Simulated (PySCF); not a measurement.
Vertical excitations of a molecule C2H6N2Si2 from TDA-PBE/def2-SVPD in PySCF 2.14.0, as energy in eV (oscillator strength): 2.33 (0.002), 3.63 (0.022), 4.23 (0.002), 4.73 (0.004), 4.84 (0.035), 5.07 (0.036), 5.27 (0.046), 5.45 (0.011), 5.60 (0.031), 5.71 (0.006). Lowest triplet (TDA): 1.96 eV. Coordinates come from a r2SCAN-D4/def2-SVP optimisation. The values are those of a single conformer.

**Question.** Which molecule gave these data?
A) N#C/C=N\[SiH2][SiH3]
B) C1=NC=N[SiH2][SiH2]1
C) [SiH3]C1=N[SiH2]N=C1
D) C1=N[SiH2]C=N[SiH2]1

**Answer.** B, C1=NC=N[SiH2][SiH2]1
